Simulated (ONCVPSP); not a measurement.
# Building the ONCV potential for tin (PBE, fully relativistic).

tin (Sn), optimised norm-conserving Vanderbilt (ONCV), made with ONCVPSP 4.0.1 (PBE, fully relativistic). Core [Kr], reference 4d10 5s2 (charge +2). Waves: 5s: rc 1.85 bohr, ncon 3, nbas 7, qcut 3.1 1/bohr, 3 projectors, debl 3.7 Ha; p scattering state at 0.05 Ha: rc 1.45 bohr, ncon 4, nbas 8, qcut 6.9 1/bohr, 1 projector; 4d: rc 1.00 bohr, ncon 3, nbas 7, qcut 11.1 1/bohr, local; f scattering state at 0.02 Ha: rc 1.80 bohr, ncon 4, nbas 8, qcut 5.5 1/bohr, 2 projectors, debl 1.4 Ha. Local part: the d channel. Core correction: none.

Open shells are filled in proportion to 2j + 1.

All-electron outer shells of the reference configuration (PBE, scalar-relativistic, ld1.x):

```csv
shell,level (eV),outermost node (bohr),outermost maximum (bohr)
4p,-107.15,0.41,0.79
4d,-43.21,0.39,0.88
5s,-26.09,0.98,1.94
```

Does this generation succeed?

No. ONCVPSP 4.0.1 stopped with "optimize: ERROR ps0norm > uunorm, code will stop": the continuity conditions at rc already need more norm inside rc than the all-electron wave has, so norm conservation cannot be met. It happened in the p channel.

Cost: the ONCVPSP run behind this lasted 0.94 s of wall time on one thread (processor not recorded).
